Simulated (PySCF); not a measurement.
Molecule: i-propyl bromide, C₃H₇Br.

Structure with atom numbers: `[CH3:1][CH:2]([CH3:3])[Br:4]`; H(Xn) means a hydrogen on atom n.

Geometry PBE0-D3(BJ)/def2-SVP throughout; GIAO in PySCF, gas phase, one conformer, non-relativistic; equivalent atoms averaged; basis pcSseg-2.

Question: How do the shifts δ (against TMS, HBr at the same level) depend on the functional? (ppm; last column core-seconds on 1 thread of an Arm Neoverse V1, shared host; the GGAs took longer than the global hybrids here, which isn't the general rule, and the cause wasn't traced)

Answer: 
```csv
functional,kind,C2,C1/C3,Br4,H(C2),H(C1)/H(C3),core-s
HF,Hartree–Fock,51.3,29.1,303.2,3.79,1.51,19
LDA,LDA,62.5,32.1,649.5,4.49,1.53,35
PBE,GGA,60.8,31.8,577.8,4.35,1.53,41
BLYP,GGA,62.7,32.6,584.2,4.32,1.55,41
BP86,GGA,61.2,31.9,568.7,4.34,1.54,41
OPBE,GGA,58.6,29.9,520.0,4.30,1.49,41
KT2,GGA,59.3,32.0,547.1,4.43,1.56,41
KT3,GGA,59.2,31.1,518.1,4.33,1.54,41
B97-D,GGA,61.9,31.6,546.3,4.34,1.56,41
B3LYP,global hybrid,60.2,31.7,524.5,4.18,1.53,29
PBE0,global hybrid,57.8,30.9,501.0,4.16,1.50,30
mPW1PW91,global hybrid,58.1,30.8,493.7,4.15,1.50,31
WP04,global hybrid,63.0,30.8,477.9,3.99,1.48,30
B97-2,global hybrid,58.4,30.7,490.0,4.16,1.51,29
BHandHLYP,global hybrid,56.8,30.7,441.0,4.02,1.52,30
CAM-B3LYP,range-separated hybrid,57.1,31.0,510.6,4.05,1.51,42
wB97X-D,range-separated hybrid,55.8,30.8,489.7,3.99,1.48,51
LC-wPBE,range-separated hybrid,52.0,29.4,470.2,3.83,1.45,54
```

Question: Which nucleus moves most, in ppm?

Answer: Br4 (bromine bonded to C): from 303.2 ppm with HF to 649.5 ppm with LDA. The smallest spread is 0.11 ppm, at H(C1)/H(C3). Proton shifts span only some 12 ppm, so a few tenths of a ppm matter as much there as several ppm in carbon.

Relativistic effects, spin–orbit coupling among them, are left out; they matter for Br and for the light atoms bonded to it.
